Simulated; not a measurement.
Problem. Spin polarisation of the 3d9 shell in the nickel ion Ni+. Start: [Ar] 3d(up 4.5, down 4.5); electrons of 3d are moved from spin down to spin up, other shells keep equal spins. Calculated with a radial shooting solver on a logarithmic mesh with Libxc functionals: scalar-relativistic Kohn-Sham, PBE, spin-polarised, spherical densities, finite nucleus; Fermi nuclear charge, rms radius of each element as measured or else 0.836 A^(1/3) + 0.57 fm. Estimate the energy gained and the exchange splitting at a moment of 1 Bohr magnetons.

Solution. At moment 1 the spin-polarisation energy is -0.231 eV and the 3d exchange splitting 0.922 eV, that is 0.922 eV per Bohr magneton; E = -I m^2/4 would give I = 0.922 eV.

Cost: of two timed runs behind this, the shorter needed 0.2 s of wall time and the longer 0.22 s, on one thread (processor not recorded).
